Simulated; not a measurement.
## One reagent, a row of partners

Four-centre ligand exchange: HBr meets different compounds of Si. Each row is one chosen step, not always the lowest open to these reactants.

Gas-phase electronic energies, without zero-point energy, by CCSD(T) at an estimated basis limit (MP2 extrapolated from triple and quadruple zeta, plus CCSD(T) − MP2 in triple zeta); the program, def2-TZVPP and QZVPP, frozen cores, on PBE0-D4/def2-TZVP structures. Extrapolation: Hartree–Fock as exp(−7.88 √X), correlation as X^−2.97. All energies, in kJ/mol, count from the separated reactants, without counterpoise correction; the start and end structures are the complexes reached by relaxing down from the saddle, and deeper ones may exist. Brackets give SMILES, or, where every atom is bracketed, only which atoms are joined. Steps whose reference was doubtful or whose search ended elsewhere are left out.

| reactants | products | broken | formed | start structure | saddle | end structure |
| --- | --- | --- | --- | --- | --- | --- |
| C₂H₈Si (C[SiH2]C) + HBr | C₂H₇BrSi (C[SiH](C)Br) + H₂ | Br–H, H–Si | Br–Si, H–H | -9.9 | 130.6 | -94.0 |
| CH₆Si ([CH3][SiH3]) + HBr | CH₅BrSi ([CH3][SiH2][Br]) + H₂ | Br–H, H–Si | Br–Si, H–H | -7.3 | ? | -84.9 |
| SiH₃Cl ([SiH3][Cl]) + HBr | SiH₂BrCl ([Cl][SiH2][Br]) + H₂ | Br–H, H–Si | Br–Si, H–H | -7.9 | 133.6 | -77.6 |
| SiH₂Cl₂ ([Cl][SiH2][Cl]) + HBr | SiHBrCl₂ ([Cl][SiH]([Cl])[Br]) + H₂ | Br–H, H–Si | Br–Si, H–H | -10.4 | 154.3 | -76.0 |
| Si₂H₆ ([SiH3][SiH3]) + HBr | Si₂H₅Br ([SiH3][SiH2][Br]) + H₂ | Br–H, H–Si | Br–Si, H–H | -6.8 | 135.5 | -75.0 |

Q: What is the height of the saddle for CH₆Si ([CH3][SiH3]) + HBr? (Judge from chemistry; the value comes from the calculation.)

A: By the calculation: 135.7 kJ/mol relative to the separated reactants, between the members at 135.5 and 154.3; above its start structure the barrier is 135.7 − (-7.3) ≈ 143.0 kJ/mol.

The T1 diagnostic stays at or below 0.013. The filled d shells of Br are correlated in sets not built for that, so values that involve them are less sure.

For scale, one of the runs: CCSD(T)/def2-TZVPP, 278 basis functions, launched by `dft run in.yaml --threads 8 --pin off --events-out ev --progress --plain --max-ram 19148MiB`. Time: 2.7 min of wall clock on 8 CPU threads of an Arm Neoverse V2; the host was shared. Peak host memory: 7.8 GiB.
